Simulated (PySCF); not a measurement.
C$_{4}$H$_{6}$Cl$_{2}$N$_{2}$Pd, charge +2, triplet, geometry from GFN2-xTB of the parent state (such geometries of metal compounds can be far from the true shape) (the multiplicity is a formal guess) (all electrons, no relativity); R2SCAN/3-21G (PySCF).

PySCF was given this input:
```python
from pyscf import gto, scf, dft

mol = gto.M(
    atom='''
Pd   -0.00052854    0.00016172    0.00138158
Cl    2.06039222   -0.85930075   -0.04927629
Cl   -2.06120135    0.85978738    0.05520404
C     1.72787632    4.14333751    0.00874632
C     1.18436319    2.83949386    0.00735554
N     0.74100655    1.77763607    0.00648566
H     2.20988985    4.34344129   -0.94979058
H     2.46731547    4.23431437    0.80628079
H     0.93379721    4.87438437    0.17025974
C    -1.72439518   -4.14475846   -0.02225999
C    -1.18280474   -2.84014499   -0.01362012
N    -0.74170756   -1.77735069   -0.00614858
H    -2.62554491   -4.17476239    0.59270535
H    -0.99375528   -4.85067321    0.37647515
H    -1.97896453   -4.43198127   -1.04394452
''',
    basis='3-21g',
    charge=2,
    spin=2,
    verbose=4,
)

mf = dft.UKS(mol)
mf.xc = 'r2scan'
mf.kernel()
mf.analyze()
```

Output, abridged:

```
PySCF version 2.14.0

[INPUT] verbose = 4
[INPUT] num. atoms = 15
[INPUT] num. electrons = 122
[INPUT] charge = 2
[INPUT] spin (= nelec alpha-beta = 2S) = 2
[INPUT] symmetry False subgroup None
[INPUT] Mole.unit = angstrom
[INPUT] Symbol           X                Y                Z      unit          X                Y                Z       unit  Magmom
[...]
nuclear repulsion = 1135.87149077179
number of shells = 70
number of NR pGTOs = 243
number of NR cGTOs = 128
basis = 3-21g
ecp = {}

******** <class 'pyscf.dft.uks.UKS'> ********
method = UKS
initial guess = minao
damping factor = 0
level_shift factor = 0
DIIS = <class 'pyscf.scf.diis.CDIIS'>
diis_start_cycle = 1
diis_space = 8
diis_damp = 0
SCF conv_tol = 1e-09
SCF conv_tol_grad = None
SCF max_cycles = 50
direct_scf = True
direct_scf_tol = 1e-13
number electrons alpha = 62  beta = 60
XC library pyscf.dft.libxc version 7.1.2
    S. Lehtola, C. Steigemann, M. J. T. Oliveira, and M. A. L. Marques,  SoftwareX 7, 1–5 (2018)
XC functionals = r2scan
    J. W. Furness, A. D. Kaplan, J. Ning, J. P. Perdew, and J. Sun,  J. Phys. Chem. Lett. 11, 8208–8215 (2020)
    J. W. Furness, A. D. Kaplan, J. Ning, J. P. Perdew, and J. Sun,  J. Phys. Chem. Lett. 11, 9248–9248 (2020)
    J. W. Furness, A. D. Kaplan, J. Ning, J. P. Perdew, and J. Sun,  J. Phys. Chem. Lett. 11, 8208–8215 (2020)
    J. W. Furness, A. D. Kaplan, J. Ning, J. P. Perdew, and J. Sun,  J. Phys. Chem. Lett. 11, 9248–9248 (2020)
radial grids:
    Treutler-Ahlrichs [JCP 102, 346 (1995); DOI:10.1063/1.469408] (M4) radial grids

becke partition: Becke, JCP 88, 2547 (1988); DOI:10.1063/1.454033
pruning grids: <function nwchem_prune>
grids dens level: 3
symmetrized grids: False
atomic radii adjust function: <function treutler_atomic_radii_adjust>
small_rho_cutoff = 0
Set gradient conv threshold to 3.16228e-05
tot grids = 203064
init E= -6088.70927841914

cycle= 1 E= -6094.42906940299  delta_E= -5.72  |g|= 1.81  |ddm|=  3.3

cycle= 2 E= -6088.89662214  delta_E= 5.53  |g|= 3.46  |ddm|= 6.68

cycle= 3 E= -6094.92556683652  delta_E= -6.03  |g|=  1.5  |ddm|= 5.87
cycle= 4 E= -6095.40012642362  delta_E= -0.475  |g|= 1.24  |ddm|=  2.1
cycle= 5 E= -6096.13507144344  delta_E= -0.735  |g|= 0.405  |ddm|= 0.865

cycle= 6 E= -6096.06795478084  delta_E= 0.0671  |g|= 0.433  |ddm|= 1.28
cycle= 7 E= -6095.91761690834  delta_E= 0.15  |g|= 0.586  |ddm|= 1.42
cycle= 8 E= -6096.21662063341  delta_E= -0.299  |g|= 0.185  |ddm|= 0.656
cycle= 9 E= -6096.20904154836  delta_E= 0.00758  |g|= 0.205  |ddm|= 0.101
cycle= 10 E= -6096.21360465365  delta_E= -0.00456  |g|= 0.191  |ddm|= 0.024
cycle= 11 E= -6096.24227360936  delta_E= -0.0287  |g|= 0.048  |ddm|= 0.272
cycle= 12 E= -6096.24330255786  delta_E= -0.00103  |g|= 0.0383  |ddm|= 0.0736
cycle= 13 E= -6096.2438209342  delta_E= -0.000518  |g|= 0.0192  |ddm|= 0.0643
cycle= 14 E= -6096.24400352974  delta_E= -0.000183  |g|= 0.00923  |ddm|= 0.0142
cycle= 15 E= -6096.24405804391  delta_E= -5.45e-05  |g|= 0.00363  |ddm|= 0.00846
cycle= 16 E= -6096.24405810939  delta_E= -6.55e-08  |g|= 0.00341  |ddm|= 0.00314
cycle= 17 E= -6096.24406604915  delta_E= -7.94e-06  |g|= 0.0014  |ddm|= 0.00363
cycle= 18 E= -6096.24406754734  delta_E= -1.5e-06  |g|= 0.000412  |ddm|= 0.00226
cycle= 19 E= -6096.24406765566  delta_E= -1.08e-07  |g|= 0.000169  |ddm|= 0.000432
cycle= 20 E= -6096.2440676789  delta_E= -2.32e-08  |g|= 4.5e-05  |ddm|= 0.000367
cycle= 21 E= -6096.24406768031  delta_E= -1.4e-09  |g|= 2.31e-05  |ddm|= 0.000118
cycle= 22 E= -6096.24406768055  delta_E= -2.44e-10  |g|= 1.05e-05  |ddm|= 3.99e-05
Extra cycle  E= -6096.2440676791  delta_E= 1.45e-09  |g|= 5.6e-05  |ddm|= 8.3e-05
converged SCF energy = -6096.2440676791  <S^2> = 2.0030537  2S+1 = 3.0020351
**** SCF Summaries ****
Total Energy =                       -6096.244067679100226
Nuclear Repulsion Energy =            1135.871490771785147
One-electron Energy =               -10635.520447057069759
Two-electron Energy =                 3403.404888606185068
Two-electron Coulomb Energy =         3637.127138562221717
DFT Exchange-Correlation Energy =     -233.722249956036620
**** MO energy ****
                             alpha | beta                alpha | beta
[...]
To work with the spin densities directly, `use mulliken_meta_spin()` only printing them here.

 ** Mulliken spin pop alpha/beta on meta-lowdin orthogonal AOs **
 ** Mulliken Spin Density (per AO)  **
spin_pop of  0 Pd 1s       -0.00000
spin_pop of  0 Pd 2s       -0.00000
spin_pop of  0 Pd 3s       -0.00000
spin_pop of  0 Pd 4s       -0.00000
spin_pop of  0 Pd 5s       -0.00231
spin_pop of  0 Pd 6s       -0.00082
spin_pop of  0 Pd 2px      -0.00000
spin_pop of  0 Pd 2py       0.00000
spin_pop of  0 Pd 2pz       0.00000
spin_pop of  0 Pd 3px      -0.00000
spin_pop of  0 Pd 3py      -0.00000
spin_pop of  0 Pd 3pz      -0.00000
spin_pop of  0 Pd 4px       0.00001
spin_pop of  0 Pd 4py       0.00001
spin_pop of  0 Pd 4pz       0.00002
spin_pop of  0 Pd 5px      -0.00049
spin_pop of  0 Pd 5py      -0.00032
spin_pop of  0 Pd 5pz      -0.00142
spin_pop of  0 Pd 6px       0.00007
spin_pop of  0 Pd 6py      -0.00013
spin_pop of  0 Pd 6pz      -0.00088
spin_pop of  0 Pd 3dxy      0.00001
spin_pop of  0 Pd 3dyz      0.00000
spin_pop of  0 Pd 3dz^2     0.00000
spin_pop of  0 Pd 3dxz      0.00001
spin_pop of  0 Pd 3dx2-y2    0.00001
spin_pop of  0 Pd 4dxy      0.08785
spin_pop of  0 Pd 4dyz      0.04659
spin_pop of  0 Pd 4dz^2     0.00167
spin_pop of  0 Pd 4dxz      0.26240
spin_pop of  0 Pd 4dx2-y2    0.08965
spin_pop of  0 Pd 5dxy      0.00137
spin_pop of  0 Pd 5dyz      0.00097
spin_pop of  0 Pd 5dz^2     0.00036
spin_pop of  0 Pd 5dxz      0.00336
spin_pop of  0 Pd 5dx2-y2    0.00140
spin_pop of  1 Cl 1s       -0.00000
spin_pop of  1 Cl 2s       -0.00001
spin_pop of  1 Cl 3s        0.00030
spin_pop of  1 Cl 4s       -0.00017
spin_pop of  1 Cl 2px       0.00001
spin_pop of  1 Cl 2py       0.00003
spin_pop of  1 Cl 2pz       0.00003
spin_pop of  1 Cl 3px       0.06944
spin_pop of  1 Cl 3py       0.34984
spin_pop of  1 Cl 3pz       0.34403
spin_pop of  1 Cl 4px       0.00031
spin_pop of  1 Cl 4py       0.00095
spin_pop of  1 Cl 4pz       0.00099
spin_pop of  2 Cl 1s       -0.00000
spin_pop of  2 Cl 2s       -0.00001
spin_pop of  2 Cl 3s        0.00030
spin_pop of  2 Cl 4s       -0.00017
spin_pop of  2 Cl 2px       0.00001
spin_pop of  2 Cl 2py       0.00003
spin_pop of  2 Cl 2pz       0.00003
spin_pop of  2 Cl 3px       0.06966
spin_pop of  2 Cl 3py       0.34966
spin_pop of  2 Cl 3pz       0.34423
spin_pop of  2 Cl 4px       0.00031
spin_pop of  2 Cl 4py       0.00095
spin_pop of  2 Cl 4pz       0.00099
spin_pop of  3 C 1s       -0.00000
spin_pop of  3 C 2s        0.00006
spin_pop of  3 C 3s       -0.00000
spin_pop of  3 C 2px       0.00005
spin_pop of  3 C 2py       0.00006
spin_pop of  3 C 2pz       0.00005
spin_pop of  3 C 3px      -0.00000
spin_pop of  3 C 3py      -0.00001
spin_pop of  3 C 3pz      -0.00000
spin_pop of  4 C 1s        0.00000
spin_pop of  4 C 2s       -0.00033
spin_pop of  4 C 3s       -0.00002
spin_pop of  4 C 2px      -0.00258
spin_pop of  4 C 2py      -0.00075
spin_pop of  4 C 2pz      -0.00174
spin_pop of  4 C 3px      -0.00000
spin_pop of  4 C 3py      -0.00003
spin_pop of  4 C 3pz      -0.00001
spin_pop of  5 N 1s        0.00000
spin_pop of  5 N 2s       -0.00233
spin_pop of  5 N 3s       -0.00010
spin_pop of  5 N 2px       0.00091
spin_pop of  5 N 2py      -0.00365
spin_pop of  5 N 2pz       0.00079
spin_pop of  5 N 3px      -0.00003
spin_pop of  5 N 3py      -0.00020
spin_pop of  5 N 3pz      -0.00002
spin_pop of  6 H 1s       -0.00018
spin_pop of  6 H 2s       -0.00000
spin_pop of  7 H 1s       -0.00021
spin_pop of  7 H 2s       -0.00000
spin_pop of  8 H 1s       -0.00028
spin_pop of  8 H 2s       -0.00000
spin_pop of  9 C 1s       -0.00000
spin_pop of  9 C 2s        0.00006
spin_pop of  9 C 3s       -0.00000
spin_pop of  9 C 2px       0.00006
spin_pop of  9 C 2py       0.00005
spin_pop of  9 C 2pz       0.00005
spin_pop of  9 C 3px      -0.00000
spin_pop of  9 C 3py      -0.00001
spin_pop of  9 C 3pz      -0.00000
spin_pop of  10 C 1s        0.00000
spin_pop of  10 C 2s       -0.00033
spin_pop of  10 C 3s       -0.00002
spin_pop of  10 C 2px      -0.00258
spin_pop of  10 C 2py      -0.00075
spin_pop of  10 C 2pz      -0.00174
spin_pop of  10 C 3px      -0.00000
spin_pop of  10 C 3py      -0.00003
spin_pop of  10 C 3pz      -0.00001
spin_pop of  11 N 1s        0.00000
spin_pop of  11 N 2s       -0.00233
spin_pop of  11 N 3s       -0.00010
spin_pop of  11 N 2px       0.00090
spin_pop of  11 N 2py      -0.00365
spin_pop of  11 N 2pz       0.00079
spin_pop of  11 N 3px      -0.00003
spin_pop of  11 N 3py      -0.00020
spin_pop of  11 N 3pz      -0.00002
spin_pop of  12 H 1s       -0.00024
spin_pop of  12 H 2s       -0.00000
spin_pop of  13 H 1s       -0.00026
spin_pop of  13 H 2s       -0.00000
spin_pop of  14 H 1s       -0.00017
spin_pop of  14 H 2s       -0.00000
 ** Mulliken Spin Density (per atom)  **
spin density of  0 Pd =      0.48937
spin density of  1 Cl =      0.76575
spin density of  2 Cl =      0.76598
spin density of  3 C =      0.00020
spin density of  4 C =     -0.00545
spin density of  5 N =     -0.00463
spin density of  6 H =     -0.00018
spin density of  7 H =     -0.00021
spin density of  8 H =     -0.00028
spin density of  9 C =      0.00020
spin density of  10 C =     -0.00544
spin density of  11 N =     -0.00464
spin density of  12 H =     -0.00024
spin density of  13 H =     -0.00026
spin density of  14 H =     -0.00017
 ** Mulliken pop alpha/beta on meta-lowdin orthogonal AOs **
 ** Mulliken pop       alpha | beta **
In total            62.00000 | 60.00000
 ** Mulliken atomic charges   ( Nelec_alpha | Nelec_beta ) **
charge of  0Pd =      1.33984  (    22.57476     22.08540 )
charge of  1Cl =      0.08103  (     8.84236      8.07661 )
charge of  2Cl =      0.08122  (     8.84238      8.07640 )
charge of  3C =     -0.32694  (     3.16357      3.16337 )
charge of  4C =      0.30602  (     2.84427      2.84972 )
charge of  5N =     -0.34885  (     3.67211      3.67674 )
charge of  6H =      0.20643  (     0.39669      0.39688 )
charge of  7H =      0.20633  (     0.39673      0.39694 )
charge of  8H =      0.20597  (     0.39688      0.39715 )
charge of  9C =     -0.32694  (     3.16357      3.16337 )
charge of  10C =      0.30601  (     2.84427      2.84972 )
charge of  11N =     -0.34883  (     3.67209      3.67674 )
charge of  12H =      0.20618  (     0.39679      0.39703 )
charge of  13H =      0.20605  (     0.39685      0.39711 )
charge of  14H =      0.20650  (     0.39666      0.39683 )

WARN: System has nonzero charge 2; the dipole moment is origin-dependent.
Location of origin: [0. 0. 0.]

Dipole moment(X, Y, Z, Debye):  0.00790, -0.00358, -0.03166
```
